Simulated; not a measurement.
Program: an electronic-structure code. Geometries: PBE0-D4/def2-TZVP. ΔE: electronic, gas phase. CCSD(T)/CBS is the MP2 limit (def2-TZVPP, def2-QZVPP) plus CCSD(T) − MP2 in def2-TZVPP, frozen cores. This one scheme is used for every species. DFT in def2-TZVPP. Scalar relativity is left out up to krypton. Each species was taken in one conformer, which may not be the lowest.

Consider the cleavage of the Zn–Si bond: `Cl[SiH2][ZnH]` + `C[SiH2]O` → `C[SiH2][O][ZnH]` + `[SiH3]Cl`.

`Cl[SiH2][ZnH]`:

Cartesian coordinates in Å:
```
Cl 0.629 -1.927 1.131
Si 0.729 -0.170 0.017
Zn -1.485 0.677 -0.244
H 1.652 0.738 0.753
H 1.410 -0.524 -1.259
H -2.936 1.207 -0.399
```

`C[SiH2]O`:

```xyz
9

C     0.082    1.169   -0.045
Si   -0.275   -0.640   -0.307
O     0.787   -1.620    0.494
H    -0.614    1.780   -0.627
H     1.099    1.416   -0.361
H    -0.027    1.451    1.005
H    -0.125   -1.001   -1.738
H    -1.674   -0.924    0.129
H     0.747   -1.633    1.450
```

`C[SiH2][O][ZnH]`:

Cartesian coordinates in Å:
```
C -1.218 -1.183 0.527
Si 0.444 -0.451 0.113
O 0.280 1.090 -0.370
Zn 1.071 2.545 -0.975
H -1.108 -2.222 0.853
H -1.702 -0.624 1.332
H -1.878 -1.168 -0.344
H 1.090 -1.272 -0.957
H 1.328 -0.533 1.316
H 1.693 3.819 -1.495
```

`[SiH3]Cl`:

Cartesian coordinates in Å:
```
Si 0.124 -0.015 0.029
Cl -1.862 0.223 -0.435
H 0.674 -1.110 -0.803
H 0.235 -0.353 1.466
H 0.829 1.255 -0.258
```

**Question.** Is it downhill or uphill in electronic energy at CCSD(T)/CBS, and by how much? (An estimate is asked.)

**Answer.** The calculation gave: Downhill: ΔE = -0.65 eV.

**Question.** What do these levels give: PBE-D4, r2SCANh-D4, r2SCAN0-D4, CAM-B3LYP-D4, revPBE, CAM-B3LYP, LC-ωPBE, CCSD/def2-SVP, HF/def2-TZVPP, MP2/def2-TZVPP, CCSD(T)/def2-TZVPP, MP2/CBS(def2)? (Estimate.)

**Answer.** Computed: PBE-D4 -0.42, r2SCANh-D4 -0.58, r2SCAN0-D4 -0.57, CAM-B3LYP-D4 -0.65, revPBE -0.40, CAM-B3LYP -0.65, LC-ωPBE -0.58, CCSD/def2-SVP -0.80, HF/def2-TZVPP -0.73, MP2/def2-TZVPP -0.74, CCSD(T)/def2-TZVPP -0.67, MP2/CBS(def2) -0.71 eV.

Largest T1 diagnostic among the species: 0.015.

Leaving LDA and LC-ωPBE aside and taking each functional with its dispersion term where it has one, the values, not all of them listed here, spread over 0.25 eV, from B2PLYP to PBE-D4. LDA lies −0.04 eV from PBE without D4. At CCSD(T), def2-SVP lies −0.15 eV from the extrapolated value and def2-TZVPP −0.03 eV. From PBE to PBE0 (25 % exact exchange), in def2-TZVPP and without D4, ΔE moves by −0.03 eV.

Wall-clock times of runs on species here (5 to 10 atoms): PBE0-D4/def2-TZVPP single point (4 runs), 1.1 to 4.6 s each on 2 threads; CCSD(T)/def2-SVP single point (2 runs), 0.91 to 4.7 s each on 2 threads; LC-wPBE/def2-TZVPP single point (3 runs), 2.2 to 3.7 s each on 2 threads; r2SCANh-D4/def2-TZVPP single point (4 runs), 2.3 to 8.5 s each on 2 threads; CCSD(T)/def2-QZVPP single point (2 runs), 12 to 24 s each on 2 threads, plus one NVIDIA H100 GPU for one of the runs; PBE0-D4/def2-TZVP vibrational analysis (4 runs), 13 s to 2.3 min each on 2 threads, plus one NVIDIA H100 GPU for one of the runs. They ran on AMD EPYC 7B13 or AMD EPYC 7R13 (where recorded). Some hosts and some GPUs were shared, so the times are rough. The program was a development build.
